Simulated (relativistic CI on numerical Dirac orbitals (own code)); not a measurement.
Method of calculation: Dirac-Coulomb-Breit CI, separate exchange-only KLI orbitals for each configuration, model QED, unscaled Slater integrals (own radial code, finite nucleus).

The strongest absorption lines from the ground level of an ion, among the configurations computed and to levels below about 132 eV (vacuum wavelength in Å, gf): 94.631 (12), 94.967 (1), 95.332 (1.8), 95.636 (2.4), 95.947 (5.1), 96.228 (5.8), 98.063 (0.55), 107.69 (0.57).

Question: Which ion is it?
A. Pa²⁰⁺
B. Fr¹⁶⁺
C. Ac¹⁶⁺
D. Ac¹⁸⁺

Answer: D. Ac¹⁸⁺ has 71 electrons and the ground level 5s²5p⁶5d³ ⁴F3/2; the strongest line goes to 5s²5p⁶5d²5f ²D°5/2. The pattern of lines fixes the number of electrons, and along that sequence the line energies rise steadily with the charge (about as its square where n changes within one kind of shell, about linearly where n is kept but much faster in heavy ions where fine structure, which grows about as Z⁴, sets the gap, and irregularly where shells cross), which fixes Z. Configurations outside the model, such as inner-shell arrays, can give stronger lines. At this charge energies of transitions that change n are usually good to better than 1 %, and those within a shell (Δn = 0) to a few per cent. Terms inside the open d or f shell come out 10 to 20 % too wide with unscaled integrals.

LS names give the leading component of a level, which can be under half, so a name can repeat, a term be missing and a line seem to break the LS rules.

The run behind this took 4.9 s of wall time on one thread of Arm Neoverse N1. The host was shared with other jobs.
